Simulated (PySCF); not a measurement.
Ga(H)2(Me)(NH3) (CH8GaN), SMILES N.[CH3][GaH2] (of its parts, which are bonded in the computed structure), neutral, multiplicity 1.

The structure is a stationary point at B3LYP-D3(BJ)/def2-SVP. The structure was generated by enumeration; whether it is a known compound was not checked.

Computed with TDA-M06-2X/def2-SVPD in PySCF.

Vertical excitations. Gas-phase values at a fixed geometry. State labels are in the subgroup Cs.

```csv
state,symmetry,energy (eV),λ (nm),f,main pairs
S1,A',6.10,203,0.002,HOMO→LUMO 93 %
S2,A",6.22,199,0.026,HOMO−1→LUMO 89 %
S3,A',6.83,182,0.084,HOMO→LUMO+1 90 %
S4,A",7.04,176,0.023,HOMO−1→LUMO+1 86 %
S5,A",7.51,165,0.000,HOMO−1→LUMO+2 82 %
S6,A',7.57,164,0.184,HOMO→LUMO+2 76 %
S7,A",7.83,158,0.031,HOMO→LUMO+3 80 %
S8,A',7.89,157,0.078,HOMO→LUMO+4 77 %
S9,A',8.05,154,0.181,HOMO−2→LUMO 76 %
S10,A",8.07,154,0.254,HOMO−1→LUMO+4 83 %
T1,A',5.99,207,0,HOMO→LUMO 87 %
T2,A",6.06,205,0,"HOMO−1→LUMO 73 %, HOMO−1→LUMO+1 16 %"
T3,A',6.50,191,0,HOMO→LUMO+1 81 %
T4,A",6.86,181,0,"HOMO−1→LUMO+1 62 %, HOMO−1→LUMO 24 %"
```
Triplets are in the Tamm–Dancoff approximation.
